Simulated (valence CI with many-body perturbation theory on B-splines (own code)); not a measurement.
Energy levels of Og³⁵⁺

Method: configuration interaction combined with many-body perturbation theory (CI+MBPT): five valence electrons over a frozen Dirac-Fock core [Xe] 4f14 5d10, radial functions for each j: 7 s, 7 p, 7 d, 7 f, 4 g, 2 h, with the one-electron correlation potential Σ1 (screened to all orders), the two-electron term Σ2, the three-electron term Σ3, Breit, model QED; selected single and double excitations, second order for the rest, scaled by the run's own slope (own B-spline code, finite nucleus).

The last digits are not significant, and no measured levels were compared; by estimate large intervals hold to a few tenths of a per cent, small ones and those within an open d or f shell to about a per cent. Among the levels kept, up to 770 cm⁻¹ of a level comes from second order outside the variational space, and about a tenth of that is noise between levels of different J, which matters for small intervals. The start configuration was taken from a lighter ion of the sequence.

Levels 136 to 180 of 214, with energies above the lowest level, (5f5/2^5) J=5/2. "Leading %" is the weight of the configuration and term that name the level; weights of strongly mixed levels are sums over their largest components and can fall short. In the jj column 3d3/2^4 stands for four electrons in 3d with j = 3/2. Lifetimes count E1, E2, E3, M1 and M2 decay at the calculated energies, and are blank where another channel may lead or the interval is too uncertain; long ones can be off by a factor of two.

| No. | Configuration | Term | J | E (cm⁻¹) | Leading % | Second component | Leading jj | Lifetime |
| --- | --- | --- | --- | --- | --- | --- | --- | --- |
| 136 | 5f⁴6s | ²F | 5/2 | 318330 | 27 | 20 % 5f⁴6s ⁴G | 5f5/2^3 5f7/2 6s (88 %) | 955 ns |
| 137 | 5f⁵ | ²H° | 11/2 | 318720 | 38 | 24 % 5f⁵ ⁴I° | 5f5/2^2 5f7/2^3 (94 %) |  |
| 138 | 5f⁵ | ⁴F° | 5/2 | 319560 | 23 | 17 % 5f⁵ ⁴G° | 5f5/2^2 5f7/2^3 (90 %) | 16.0 μs |
| 139 | 5f⁴6s | ⁶I | 15/2 | 320390 | 47 | 19 % 5f⁴6s ⁴L | 5f5/2^2 5f7/2^2 6s (88 %) | 7.24 μs |
| 140 | 5f⁵ | ²L° | 15/2 | 321600 | 41 | 37 % 5f⁵ ⁴I° | 5f5/2^2 5f7/2^3 (97 %) | 23.1 μs |
| 141 | 5f⁵ | ²O° | 23/2 | 323420 | 100 |  | 5f5/2^2 5f7/2^3 (100 %) | 168 μs |
| 142 | 5f⁵ | ²H° | 9/2 | 324960 | 28 | 26 % 5f⁵ ²G° | 5f5/2^2 5f7/2^3 (84 %) | 34.3 μs |
| 143 | 5f⁵ | ⁴G° | 5/2 | 325780 | 21 | 19 % 5f⁵ ²D° | 5f5/2^2 5f7/2^3 (64 %) | 13.3 μs |
| 144 | 5f⁵ | ⁴I° | 13/2 | 326050 | 53 | 20 % 5f⁵ ²I° | 5f5/2^2 5f7/2^3 (95 %) | 29.8 μs |
| 145 | 5f⁵ | ²F° | 7/2 | 326980 | 41 | 24 % 5f⁵ ⁴F° | 5f5/2^2 5f7/2^3 (95 %) | 28.0 μs |
| 146 | 5f⁴6s | ⁴M | 17/2 | 327030 | 31 | 30 % 5f⁴6s ⁶I | 5f5/2^2 5f7/2^2 6s (92 %) | 6.19 μs |
| 147 | 5f⁵ | ²F° | 5/2 | 329150 | 16 | 13 % 5f³6s² ²F° | 5f5/2^2 5f7/2^3 (45 %) | 10.1 μs |
| 148 | 5f⁴6s | ⁶F | 7/2 | 329910 | 19 | 16 % 5f⁴6s ⁴H | 5f5/2^2 5f7/2^2 6s (93 %) | 3.86 μs |
| 149 | 5f⁴6s | ⁶F | 9/2 | 330460 | 24 | 23 % 5f⁴6s ⁴H | 5f5/2^2 5f7/2^2 6s (93 %) | 3.66 μs |
| 150 | 5f⁴6s | ⁶F | 5/2 | 330950 | 40 | 23 % 5f⁴6s ²D | 5f5/2^2 5f7/2^2 6s (93 %) | 2.40 μs |
| 151 | 5f⁵ | ²P° | 3/2 | 331670 | 31 | 30 % 5f⁵ ⁴F° | 5f5/2^2 5f7/2^3 (92 %) | 6.39 μs |
| 152 | 5f⁴6s | ⁶F | 3/2 | 331750 | 38 | 19 % 5f⁴6s ²D | 5f5/2^2 5f7/2^2 6s (93 %) | 4.42 μs |
| 153 | 5f⁵ | ²H° | 11/2 | 332380 | 26 | 20 % 5f⁵ ²I° | 5f5/2^2 5f7/2^3 (92 %) | 14.7 μs |
| 154 | 5f⁵ | ⁴I° | 9/2 | 332810 | 36 | 18 % 5f⁵ ⁴G° | 5f5/2^2 5f7/2^3 (79 %) | 9.96 μs |
| 155 | 5f⁵ | ²G° | 7/2 | 333510 | 48 | 22 % 5f⁵ ²F° | 5f5/2^2 5f7/2^3 (86 %) | 7.80 μs |
| 156 | 5f⁴6s | ⁴I | 11/2 | 333530 | 35 | 14 % 5f⁴6s ⁶F | 5f5/2^2 5f7/2^2 6s (95 %) | 2.66 μs |
| 157 | 5f⁵ | ⁴H° | 13/2 | 333660 | 40 | 27 % 5f⁵ ⁴K° | 5f5/2^2 5f7/2^3 (95 %) | 41.8 μs |
| 158 | 5f⁵ | ²L° | 17/2 | 334830 | 86 | 5 % 5f⁵ ⁴L° | 5f5/2^2 5f7/2^3 (96 %) | 52.6 μs |
| 159 | 5f⁴6s | ⁴I | 13/2 | 335330 | 41 | 29 % 5f⁴6s ⁴L | 5f5/2^2 5f7/2^2 6s (98 %) | 2.17 μs |
| 160 | 5f⁵ | ²I° | 11/2 | 335580 | 48 | 27 % 5f⁵ ²H° | 5f5/2^2 5f7/2^3 (95 %) |  |
| 161 | 5f⁴6s | ⁴F | 9/2 | 335760 | 19 | 13 % 5f⁴6s ⁴H | 5f5/2^2 5f7/2^2 6s (92 %) | 2.49 μs |
| 162 | 5f⁴6s | ⁶S | 5/2 | 337940 | 38 | 18 % 5f⁴6s ²D | 5f5/2^2 5f7/2^2 6s (88 %) | 1.63 μs |
| 163 | 5f⁴6s | ⁴P | 1/2 | 338140 | 62 | 17 % 5f⁴6s ⁶F | 5f5/2^2 5f7/2^2 6s (96 %) | 1.38 μs |
| 164 | 5f⁴6s | ⁴M | 15/2 | 340860 | 33 | 23 % 5f⁴6s ²K | 5f5/2^2 5f7/2^2 6s (99 %) | 3.99 μs |
| 165 | 5f⁵ | ²H° | 9/2 | 341180 | 26 | 24 % 5f⁵ ⁴G° | 5f5/2^2 5f7/2^3 (90 %) | 11.7 μs |
| 166 | 5f⁵ | ²D° | 3/2 | 341200 | 35 | 16 % 5f⁵ ⁴F° | 5f5/2^3 5f7/2^2 (40 %) | 1.42 μs |
| 167 | 5f⁵ | ²K° | 15/2 | 341660 | 52 | 28 % 5f⁵ ⁴K° | 5f5/2^2 5f7/2^3 (93 %) | 36.5 μs |
| 168 | 5f⁵ | ⁴G° | 7/2 | 342670 | 34 | 31 % 5f⁵ ⁴D° | 5f5/2^2 5f7/2^3 (93 %) | 19.7 μs |
| 169 | 5f⁵ | ²F° | 5/2 | 344090 | 37 | 24 % 5f⁵ ²D° | 5f5/2^2 5f7/2^3 (77 %) | 8.44 μs |
| 170 | 5f⁴6s | ⁴G | 7/2 | 344610 | 28 | 16 % 5f⁴6s ⁴H | 5f5/2^2 5f7/2^2 6s (93 %) | 696 ns |
| 171 | 5f⁴6s | ⁴M | 19/2 | 344690 | 62 | 28 % 5f⁴6s ⁴L | 5f5/2^2 5f7/2^2 6s (99 %) | 11.6 μs |
| 172 | 5f⁴6s | ⁴F | 3/2 | 345470 | 37 | 31 % 5f⁴6s ⁶G | 5f5/2^2 5f7/2^2 6s (96 %) | 3.06 μs |
| 173 | 5f⁴6s | ⁴F | 9/2 | 345560 | 27 | 16 % 5f⁴6s ⁶G | 5f5/2^2 5f7/2^2 6s (89 %) | 3.88 μs |
| 174 | 5f⁴6s | ⁴F | 5/2 | 346130 | 45 | 23 % 5f⁴6s ⁴G | 5f5/2^2 5f7/2^2 6s (97 %) | 1.58 μs |
| 175 | 5f⁵ | ⁴H° | 7/2 | 347390 | 26 | 20 % 5f⁵ ²F° | 5f5/2^2 5f7/2^3 (88 %) | 16.9 μs |
| 176 | 5f⁴6s | ⁴L | 17/2 | 347820 | 50 | 27 % 5f⁴6s ²L | 5f5/2^2 5f7/2^2 6s (98 %) | 12.3 μs |
| 177 | 5f⁵ | ²K° | 13/2 | 348440 | 33 | 24 % 5f⁵ ⁴H° | 5f5/2^2 5f7/2^3 (94 %) | 15.8 μs |
| 178 | 5f⁵ | ²I° | 11/2 | 349430 | 41 | 22 % 5f⁵ ⁴G° | 5f5/2^2 5f7/2^3 (90 %) | 12.4 μs |
| 179 | 5f⁴6s | ⁴H | 11/2 | 349570 | 40 | 33 % 5f⁴6s ⁴I | 5f5/2^2 5f7/2^2 6s (94 %) | 2.92 μs |
| 180 | 5f⁴6s | ⁴F | 7/2 | 351180 | 32 | 22 % 5f⁴6s ⁴D | 5f5/2^2 5f7/2^2 6s (89 %) | 1.22 μs |

Where two levels of one J and parity lie close, their mixing, g and order are uncertain.

Time and hardware: the calculation behind this needed 21 min of wall time on one thread of Intel Xeon at 2.3 GHz. The host was shared, so the time is rough.
